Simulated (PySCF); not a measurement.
Positional isomers: quinoline silyl. All species are isolated molecules in the gas phase. Strings in code marks are SMILES.

Quantity: electronic energy of isomers of C9H9NSi relative to `[SiH3]c1cccc2cccnc12`, in kJ/mol.

Case: `[SiH3]c1ccc2ccccc2n1`. Geometry of `[SiH3]c1ccc2ccccc2n1` (neutral, multiplicity 1, Å):

```xyz
20

Si     3.6085    -0.6104     0.0249
C      1.8130     0.0088    -0.0817
C      1.4599     1.3415    -0.4635
C      0.1227     1.6999    -0.5122
C     -0.8725     0.7381    -0.1822
C     -2.2700     1.0150    -0.2038
C     -3.1860     0.0288     0.1304
C     -2.7419    -1.2721     0.4986
C     -1.3891    -1.5726     0.5294
C     -0.4201    -0.5815     0.1916
N      0.9027    -0.9151     0.2336
H      3.9108    -1.0680     1.4242
H      3.8107    -1.7619    -0.9193
H      4.5583     0.5001    -0.3446
H      2.2484     2.0671    -0.7147
H     -0.1847     2.7176    -0.8029
H     -2.6085     2.0235    -0.4899
H     -4.2641     0.2494     0.1114
H     -3.4828    -2.0427     0.7609
H     -1.0156    -2.5680     0.8101
```

Problem. Give the electronic energy of isomers of C9H9NSi relative to `[SiH3]c1cccc2cccnc12` at the level B3LYP/3-21G // PBE-D3(BJ)/def2-SVP (PySCF).

Solution. 20.21 kJ/mol.
